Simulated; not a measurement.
`[NH2][Sn]([F])([Cl])[Cl]` + H₂ → `[F][SnH]([Cl])[Cl]` + NH₃ at 400 K and 1 bar (hydrogenolysis of the Sn–N bond).

Isolated molecules relaxed with PBE0-D4/def2-TZVP; ΔE leaves out vibrations. CCSD(T)/CBS is the MP2 limit (def2-TZVPP, def2-QZVPP) plus CCSD(T) − MP2 in def2-TZVPP, frozen cores. This one scheme is used for every species. Elements past krypton have def2 core potentials. For Sn outer-core shells are correlated without core-valence functions, which leaves a few kJ/mol of doubt a bond. Each species was taken in one conformer, which may not be the lowest.

```json
{"species": "`[NH2][Sn]([F])([Cl])[Cl]`", "CCSD(T)/CBS energy (Eh)": "-1289.42050", "H − E (kJ/mol)": "113.4", "S (J/(mol·K))": "424.6"}
{"species": "H₂", "CCSD(T)/CBS energy (Eh)": "-1.17544", "H − E (kJ/mol)": "38.0", "S (J/(mol·K))": "139.0"}
{"species": "`[F][SnH]([Cl])[Cl]`", "CCSD(T)/CBS energy (Eh)": "-1234.09211", "H − E (kJ/mol)": "56.6", "S (J/(mol·K))": "369.2"}
{"species": "NH₃", "CCSD(T)/CBS energy (Eh)": "-56.50880", "H − E (kJ/mol)": "104.2", "S (J/(mol·K))": "203.1"}
```

H − E and S are ideal-gas, rigid-rotor, harmonic terms from PBE0-D4/def2-TZVP, for one conformer and one mirror image of each species. For small species the MP2-based limit differs from directly extrapolated CCSD(T) by up to some mEh (0.8 for H₂); such offsets cancel only in part. 1 Eh = 2625.50 kJ/mol, R = 8.31446 J/(mol·K).

**Question.** By hand: ΔE, ΔH, ΔS and ΔG.

**Answer.** ΔE = (-1234.09211) + (-56.50880) − (-1289.42050) − (-1.17544) = -0.00497 Eh = -13.0 kJ/mol. Δ(H − E) = 56.6 + 104.2 − 113.4 − 38.0 = 9.4, so ΔH = -3.6 kJ/mol. ΔS = 369.2 + 203.1 − 424.6 − 139.0 = 8.7 J/(mol·K). ΔG = -3.6 − 400 × (8.7)/1000 = -7.1 kJ/mol.

**Question.** By hand: the equilibrium constant, and the temperature at which ΔG would vanish if ΔH and ΔS stayed fixed.

**Answer.** log₁₀ K = −ΔG/(RT ln 10) = 0.9. ΔH and −TΔS have one sign here, so there is no such temperature.

TΔS isn't small against ΔH here. A doubt of 5 kJ/mol in ΔE shifts log₁₀ K by 0.7 here. Other conformers and mirror images would add mixing entropy, several J/(mol·K) or more a flexible species. Modes under 60 cm⁻¹, often nearly free rotors, make the harmonic entropy too high. These are equilibria of isolated gas molecules and say nothing of rates. Largest T1 diagnostic: 0.012 (customary marks: 0.02 for closed shells, 0.045 for open ones).

ΔS is within the doubt of such terms, so its sign, and with it that verdict, could turn.

Wall-clock times of runs on species here (2 to 7 atoms): PBE0-D4/def2-TZVPP single point (4 runs), 0.05 to 3.7 s each on 2 to 4 threads; CCSD(T)/def2-QZVPP single point (2 runs), 0.15 to 10 s each on 2 threads; PBE0-D4/def2-TZVP relaxation (4 runs), 0.15 s to 2.3 min each on 2 to 4 threads; MP2/def2-QZVPP single point (2 runs), 13 to 17 s each on 2 to 4 threads; CCSD(T)/def2-TZVPP single point (4 runs), 0.1 s to 3.5 min each on 2 to 4 threads; PBE0-D4/def2-TZVP vibrational analysis (4 runs), 0.15 s to 2.1 min each on 2 to 4 threads. They ran on AMD EPYC 7R13 or Arm Neoverse V1 (where recorded). Some hosts were shared, and the program was a development build.
